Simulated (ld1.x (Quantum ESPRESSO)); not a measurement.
# Pseudopotential generation for In (Z = 49): ultrasoft, Wu–Cohen, scalar-relativistic.

Input for ld1.x (Quantum ESPRESSO) 7.5:

```
&input
   title='In', zed=49., rel=1, dft='WC', iswitch=3,
   config='[Kr] 4d10 5s2 5p1',
   nld=2, rlderiv=2.60, eminld=-3.0, emaxld=5.0, deld=0.02
 /
 &inputp
   pseudotype=3, tm=.true., lloc=-1, rcloc=1.45,
   nlcc=.false.,
   which_augfun='PSQ', rmatch_augfun_nc=.true.,
   file_pseudopw='In.UPF', file_wfcaegen='ae.wfc', file_wfcncgen='nc.wfc', file_beta='beta', file_chi='chi', file_wfcusgen='us.wfc'
 /
4
5S  1  0   2.00   0.00  2.25  2.40  0.0
5S  1  0   0.00   0.15  2.25  2.40  0.0
5P  2  1   1.00   0.00  1.20  1.25  0.0
5P  2  1   0.00   3.20  1.20  1.25  0.0
 &test
   configts(1)='5s2 5p1'
 /
```

Command:

```bash
ld1.x < In.in > In.out
```

Output (shortened: banner, matrices, multipoles, cross overlaps and the repeated all-electron block are left out):

```
[... start of the log left out ...]
     s(4D/4D) =  1.000000  <r> =   1.1842  <r2> =    1.6877  r(max) =   0.9354
     s(5S/5S) =  1.000000  <r> =   2.5973  <r2> =    7.7464  r(max) =   2.1612
     s(5P/5P) =  1.000000  <r> =   3.6829  <r2> =   16.1214  r(max) =   2.8453

     ------------------------ End of All-electron run ------------------------

     --------------------- Generating US pseudopotential ---------------------

      Generating local potential from pseudized AE potential:
      Matching radius rcloc =   1.4500

      Local pseudo, rcloc= 1.467 Estimated cut-off energy=    11.69 Ry
      Wfc-us  5S rcutus= 2.419  Estimated cut-off energy=     7.90 Ry
      Wfc-us  5S rcutus= 2.419  Estimated cut-off energy=     9.43 Ry
      Wfc-us  5P rcutus= 1.263  Estimated cut-off energy=    89.13 Ry
      Wfc-us  5P rcutus= 1.263  Estimated cut-off energy=    97.33 Ry

     Q pseudized with Bessel functions
     Expected ecutrho=     209.0642 due to l1=  0   l2=  1

       Warning: n=2, l=1 expected 0 nodes, found 1
       Setting wfc to zero for this iteration
       (This warning will only be printed once per wavefunction)

       Zero norm: self consistency problem; state:  2 (l=  1, j=0.0)

     ------------------- End of pseudopotential generation -------------------

     Computing logarithmic derivative in   2.59075

 %%%%%%%%%%%%%%%%%%%%%%%%%%%%%%%%%%%%%%%%%%%%%%%%%%%%%%%%%%%%%%%%%%%%%%%%%%%%%%
     Error in routine chargeps (1):
     negative rho
 %%%%%%%%%%%%%%%%%%%%%%%%%%%%%%%%%%%%%%%%%%%%%%%%%%%%%%%%%%%%%%%%%%%%%%%%%%%%%%

     stopping ...
```

The run stopped because the pseudo-density turned negative during the self-consistent test, most likely because a state had been found with a wrong node count and its wave set to zero before.

The run took about 0.5 s on one core of a shared server CPU.
